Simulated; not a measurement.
The same path of C₂H₂ClSi (6 atoms, charge 0, multiplicity 2) was run twice with different band settings. The coordinate that changes most is the height of Si3 over the plane of its neighbours.

The calculation used UKS PBE0/def2-SVP.

Relaxed end points:

```xyz
6
Properties=species:S:1:pos:R:3
C 0.721 0.649 -1.503
C 0.342 0.170 -0.447
Si -0.061 -0.635 1.128
Cl -1.831 -1.695 0.984
H 1.044 1.081 -2.435
H -0.172 0.367 2.226
```

```xyz
6
Properties=species:S:1:pos:R:3
C 0.731 0.640 -1.501
C 0.197 0.306 -0.456
Si -0.709 -0.045 1.076
Cl -1.589 -1.915 1.001
H 1.211 0.923 -2.422
H 0.201 0.027 2.255
```

Common settings: movable images 5; climbing image yes; spring 5.0 eV/Å²; start path through a guess of the saddle point; force threshold 0.03 eV/Å; iteration limit 60; end points relaxed.

| run | optimiser |
| --- | --- |
| 1 | quadratic models (default) |
| 2 | lbfgs |

Q: What does each run give, and how far can it be trusted?

A: Run 1: converged after 8 iterations, highest image 0.400 eV above the first end. A vibrational analysis at the climbing image gives one clearly imaginary mode, 616i cm⁻¹: a first-order saddle point.
Run 2: converged after 32 iterations, highest image 0.401 eV above the first end. Another band between the same ends (5 images) ends at a top of the same energy, where a vibrational analysis finds 1 clearly imaginary mode.

Wall times: PBE0/def2-SVP relaxation (2 runs, 6 atoms), 27 s each; PBE0/def2-SVP vibrational analysis, 72 s; PBE0/def2-SVP path search (2 runs, 6 atoms), 2.5 to 8.4 min each. They ran on one thread of Intel Xeon at 2.7 GHz. The times give a sense of scale, and aren't a controlled comparison. The hosts were shared, so the times are rough. The program was a development build.
